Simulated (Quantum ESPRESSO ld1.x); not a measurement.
Values are calculated unless marked as measured or tabulated.
Bk8+, configuration [Hg] 5f6 6p3. Level of theory: Dirac Kohn-Sham, PBEsol, spin-unpolarised, spherical densities, point nucleus; open shells are shared between the two j in proportion to 2j + 1 (ld1.x of Quantum ESPRESSO 7.5).

Unscreened Slater integrals over Kohn-Sham orbitals (hartree). Large and small components are both included. Empty in this configuration: 6d3/2, 6d5/2, 7s1/2.

F0(7s1/2,7s1/2): 0.38277
F0(7s1/2,6d5/2): 0.42182
G2(7s1/2,6d5/2): 0.12689
F0(7s1/2,6d3/2): 0.42510
G2(7s1/2,6d3/2): 0.11666
F0(7s1/2,5f7/2): 0.47417
G3(7s1/2,5f7/2): 0.036320
F0(7s1/2,5f5/2): 0.47529
G3(7s1/2,5f5/2): 0.035601
F0(6d5/2,6d5/2): 0.49336
F2(6d5/2,6d5/2): 0.27147
F4(6d5/2,6d5/2): 0.18764
F0(6d5/2,6d3/2): 0.49978
F2(6d5/2,6d3/2): 0.27469
G2(6d5/2,6d3/2): 0.27391
G4(6d5/2,6d3/2): 0.18934
F0(6d5/2,5f7/2): 0.58625
F2(6d5/2,5f7/2): 0.21934
F4(6d5/2,5f7/2): 0.12153
G1(6d5/2,5f7/2): 0.096858
G3(6d5/2,5f7/2): 0.085266
G5(6d5/2,5f7/2): 0.068502
F0(6d5/2,5f5/2): 0.58806
F2(6d5/2,5f5/2): 0.21657
F4(6d5/2,5f5/2): 0.11904
G1(6d5/2,5f5/2): 0.091934
G3(6d5/2,5f5/2): 0.082004
G5(6d5/2,5f5/2): 0.066147
F0(6d3/2,6d3/2): 0.50659
F2(6d3/2,6d3/2): 0.27873
F0(6d3/2,5f7/2): 0.59897
F2(6d3/2,5f7/2): 0.22984
G3(6d3/2,5f7/2): 0.093817
G5(6d3/2,5f7/2): 0.074691
F0(6d3/2,5f5/2): 0.60089
F2(6d3/2,5f5/2): 0.22701
G1(6d3/2,5f5/2): 0.10418
G3(6d3/2,5f5/2): 0.090279
F0(5f7/2,5f7/2): 0.87280
F2(5f7/2,5f7/2): 0.44704
F4(5f7/2,5f7/2): 0.29651
F6(5f7/2,5f7/2): 0.21938
F0(5f7/2,5f5/2): 0.88006
F2(5f7/2,5f5/2): 0.45046
F4(5f7/2,5f5/2): 0.29874
G2(5f7/2,5f5/2): 0.44978
G4(5f7/2,5f5/2): 0.29836
G6(5f7/2,5f5/2): 0.22076
F0(5f5/2,5f5/2): 0.88754
F2(5f5/2,5f5/2): 0.45421
F4(5f5/2,5f5/2): 0.30127

The run behind this needed 1.6 s (wall time) on one thread (processor not recorded).
